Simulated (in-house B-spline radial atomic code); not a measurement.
Radial electron density of Hs5+, [Rn] 5f14 6d3. Computed with an all-electron radial atomic-structure program (B-spline basis): scalar-relativistic (X2C) revTPSS, spin-polarised, spherical fractional occupations, Fermi nucleus of rms radius 5.96664 fm.

One-electron X2C: radii and densities carry no picture-change correction, so inner-shell <1/r> comes out high (for 1s by about 2 % at Z = 33, 5 % at 54, 10 % at 75, 30 % at 118) and <r> low.

Columns: r (bohr), 4πr²n(r) (electrons per bohr), bar.

```
0.000185    19.21 ####
0.000231    24.54 #####
0.000288    30.87 ######
0.000359    38.41 ########
0.000448    47.39 #########
0.000558    57.85 ###########
0.000696     70.1 ##############
0.000868     84.1 #################
 0.00108    99.63 ####################
 0.00135    116.9 #######################
 0.00168    134.7 ###########################
  0.0021    152.6 ##############################
 0.00262    168.8 #################################
 0.00326    181.5 ####################################
 0.00407    188.8 #####################################
 0.00507    188.7 #####################################
 0.00633    180.8 ####################################
 0.00789    166.6 #################################
 0.00983      151 ##############################
  0.0123    141.6 ############################
  0.0153    146.6 #############################
  0.0191      169 #################################
  0.0238    200.5 ########################################
  0.0296    222.7 ############################################
   0.037    218.4 ###########################################
  0.0461    191.7 ######################################
  0.0575    173.9 ##################################
  0.0717    191.1 ######################################
  0.0894    219.4 ###########################################
   0.111    207.8 #########################################
   0.139    161.6 ################################
   0.173    148.8 #############################
   0.216    169.1 #################################
   0.269    150.3 ##############################
   0.336    93.23 ##################
   0.419    66.32 #############
   0.522     67.8 #############
   0.651    58.27 ############
   0.812     39.5 ########
    1.01    25.63 #####
    1.26    15.76 ###
    1.57    8.093 ##
    1.96    3.193 #
    2.45   0.9316 
    3.05   0.1933 
    3.81  0.02357 
    4.75 0.001377 
    5.92 3.284e-05
```

On this grid the curve has 5 maxima, near 0.00407, 0.0296, 0.0894, 0.216, 0.522 bohr.

The 5f down radial function P(r) = rR(r), positive near the nucleus:

```tsv
r (bohr)	P
0.0153	0.002076
0.0238	0.009055
0.037	0.03578
0.0575	0.1215
0.0894	0.3281
0.139	0.6206
0.216	0.6285
0.336	-0.1025
0.522	-1.062
0.812	-1.15
1.26	-0.574
1.96	-0.1373
3.05	-0.01222
```

Timing: the run behind this needed 0.35 s on one thread (processor not recorded).
